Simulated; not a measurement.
Results of a calculation; reference values are marked as such.
All-electron atom: Og in [Rn] 5f14 6d10 7s1.5 7p6 7d0.5 (fractional occupations, a model configuration). Level of theory: scalar-relativistic Kohn-Sham, AM05, spin-polarised, spherical densities, finite nucleus; open shells are filled with parallel spins first (spin-orbit coupling, left out, can overturn this in heavy ions); Fermi nuclear charge, rms radius 6.14 fm (estimated from 0.836 A^(1/3) + 0.57 fm) (a radial shooting solver on a logarithmic mesh with Libxc functionals). Some entries of the table are withheld. Estimate them.

| orbital | occ. | eigenvalue (eV) | r(max) (bohr) | <r^2> (bohr^2) |
|---|---|---|---|---|
| 1s up | 1 | -222542.9 | 0.004493 | 0.0001154 |
| 1s down | 1 | -222542.8 | 0.004493 | 0.0001154 |
| 2s up | 1 | -46599.08 | 0.03070 | 0.001666 |
| 2s down | 1 | -46599.07 | 0.03070 | 0.001666 |
| 2p up | 3 | -33534.08 | 0.02961 | 0.001859 |
| 2p down | 3 | -33534.07 | 0.02961 | 0.001859 |
| 3s up | 1 | -12668.37 | 0.09003 | 0.01099 |
| 3s down | 1 | -12668.35 | 0.09003 | 0.01099 |
| 3p up | 3 | -9209.962 | 0.1007 | 0.01391 |
| 3p down | 3 | -9209.951 | 0.1007 | 0.01391 |
| 3d up | 5 | -7344.536 | 0.08394 | 0.01203 |
| 3d down | 5 | -7344.525 | 0.08394 | 0.01203 |
| 4s up | 1 | -3733.976 | 0.2001 | 0.04901 |
| 4s down | 1 | -3733.963 | 0.2001 | 0.04901 |
| 4p up | 3 | -2617.777 | 0.2292 | 0.06470 |
| 4p down | 3 | -2617.762 | 0.2292 | 0.06470 |
| 4d up | 5 | -1910.450 | 0.2325 | 0.07004 |
| 4d down | 5 | -1910.433 | 0.2325 | 0.07004 |
| 4f up | 7 | -1283.705 | 0.1948 | 0.06242 |
| 4f down | 7 | -1283.689 | 0.1948 | 0.06242 |
| 5s up | 1 | -1036.806 | 0.3961 | 0.1850 |
| 5s down | 1 | -1036.784 | 0.3961 | 0.1850 |
| 5p up | 3 | -658.9364 | 0.4618 | 0.2564 |
| 5p down | 3 | -658.9099 | 0.4618 | 0.2563 |
| 5d up | 5 | -395.4687 | 0.5064 | 0.3240 |
| 5d down | 5 | -395.4362 | 0.5064 | 0.3240 |
| 6s up | 1 | -226.0237 | 0.7667 | 0.7156 |
| 6s down | 1 | -225.9771 | 0.7668 | 0.7155 |
| 5f up | 7 | -158.8872 | 0.5456 | 0.4303 |
| 5f down | 7 | -158.8495 | 0.5456 | 0.4303 |
| 6p up | 3 | -116.0704 | 0.9346 | 1.114 |
| 6p down | 3 | -115.9816 | 0.9345 | 1.112 |
| 6d up | 5 | -40.0261 | (1) | 1.897 |
| 6d down | 5 | -39.8111 | (2) | 1.892 |
| 7s up | 1 | -31.4385 | 1.610 | 3.516 |
| 7s down | 0.5 | -31.0916 | 1.609 | 3.526 |
| 7p up | 3 | (3) | 2.219 | 7.535 |
| 7p down | 3 | (4) | 2.229 | 7.629 |
| 7d up | 0.5 | -0.4586 | 11.68 | 171.4 |

Answer. 
(1) 6d up r(max) (bohr): 1.147
(2) 6d down r(max) (bohr): 1.146
(3) 7p up eigenvalue (eV): -9.9599
(4) 7p down eigenvalue (eV): -9.7555

Timing: the calculation behind this took 0.51 s on one thread (processor not recorded).
